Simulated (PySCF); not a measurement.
# Nonlinear optical response: `CS(=O)(=O)c1cccs1`, C₅H₆O₂S₂

Molfile (atoms numbered from 1):
```
C5H6O2S2
     RDKit          3D

 15 15  0  0  0  0  0  0  0  0999 V2000
   -1.8505    0.6598    0.4836 C   0  0  0  0  0  0  0  0  0  0  0  0
   -1.0488   -0.5423   -0.5623 S   0  0  0  0  0  6  0  0  0  0  0  0
   -1.5089   -0.3096   -1.9263 O   0  0  0  0  0  0  0  0  0  0  0  0
   -1.1772   -1.8432    0.0850 O   0  0  0  0  0  0  0  0  0  0  0  0
    0.6562   -0.0965   -0.4938 C   0  0  0  0  0  0  0  0  0  0  0  0
    1.5967   -0.6401    0.3458 C   0  0  0  0  0  0  0  0  0  0  0  0
    2.8731   -0.0510    0.1543 C   0  0  0  0  0  0  0  0  0  0  0  0
    2.8586    0.9169   -0.8205 C   0  0  0  0  0  0  0  0  0  0  0  0
    1.3102    1.1157   -1.5253 S   0  0  0  0  0  0  0  0  0  0  0  0
   -1.6763    1.6626    0.0743 H   0  0  0  0  0  0  0  0  0  0  0  0
   -2.9194    0.4080    0.4471 H   0  0  0  0  0  0  0  0  0  0  0  0
   -1.4625    0.5636    1.5049 H   0  0  0  0  0  0  0  0  0  0  0  0
    1.3588   -1.4377    1.0506 H   0  0  0  0  0  0  0  0  0  0  0  0
    3.7700   -0.3344    0.7062 H   0  0  0  0  0  0  0  0  0  0  0  0
    3.6954    1.5174   -1.1768 H   0  0  0  0  0  0  0  0  0  0  0  0
  1  2  1  0
  2  3  2  0
  2  4  2  0
  2  5  1  0
  5  6  2  0
  6  7  1  0
  7  8  2  0
  8  9  1  0
  9  5  1  0
  1 10  1  0
  1 11  1  0
  1 12  1  0
  6 13  1  0
  7 14  1  0
  8 15  1  0
M  END
```

Method: quadratic response CAM-B3LYP/aug-cc-pVDZ first hyperpolarisability, Taylor convention, gas phase (PySCF). Geometry: PBE0-D3(BJ)/def2-SVP.

Question: Give β for the processes computed.

Answer: In 10⁻³⁰ esu, Taylor convention; the vector part is βᵢ = ⅓ Σⱼ (βᵢⱼⱼ + βⱼᵢⱼ + βⱼⱼᵢ); β∥ is 3/5 of the vector part along the dipole, the dipole points from − to +:
| process | λ (nm) | β vector norm | β∥ | β HRS | depolarisation ratio |
| --- | --- | --- | --- | --- | --- |
| static β(0;0,0) | ∞ | 1.19 | -0.61 | 0.51 | 4.66 |
| second harmonic β(−2ω;ω,ω) | 1907 | 1.23 | -0.62 | 0.52 | 4.59 |
| Pockels β(−ω;ω,0) | 1907 | 1.21 | -0.62 | – | – |
| second harmonic β(−2ω;ω,ω) | 1064 | 1.31 | -0.64 | 0.57 | 4.42 |
| Pockels β(−ω;ω,0) | 1064 | 1.23 | -0.62 | – | – |

Question: Which lowest excitations, dipole and polarisabilities go with it?

Answer: S1 5.44 eV (f = 0.149); S2 5.69 eV (f = 0.118); S3 6.31 eV (f = 0.005); dipole 5.20 D; isotropic α 102.3 au static, 102.6 au at 1907 nm, 103.4 au at 1064 nm, 103.7 au at 953.5 nm, 106.9 au at 532 nm.

The PySCF run behind this (15 atoms in its input) took 71 s (wall time) on one thread of Arm Neoverse V2, with a peak memory of 1.1 GiB. The host was shared with other jobs.
